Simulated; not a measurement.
Task: Coulomb parameter of the 3d shell of the chromium ion Cr3+ in the model configuration [Ar] 3d2 4s1, as a second difference U = [E(n + 0.5) + E(n - 0.5) - 2 E(n)] / (0.5)^2 with all orbitals relaxed. "Bare": the charge of the atom changes with n. "Screened": the 4s shell takes up the change at fixed total charge, which measures U(3d,3d) + U(4s,4s) - 2 U(3d,4s). All-electron calculation, scalar-relativistic Kohn-Sham, r2SCAN, spin-unpolarised, spherical densities, finite nucleus; meta-GGA in the generalised Kohn-Sham scheme; Fermi nuclear charge, rms radius 3.6452 fm. Program: a radial shooting solver on a logarithmic mesh with Libxc functionals. Estimate both.

Result: U(bare) = 18.667 eV, U(screened by 4s) = 3.995 eV, against the Slater integral F0(3d,3d) = 23.880 eV with frozen orbitals.

Run times: 5 timed runs behind this took 0.1 to 0.12 s of wall time each (median 0.1 s), on one thread (processor not recorded).
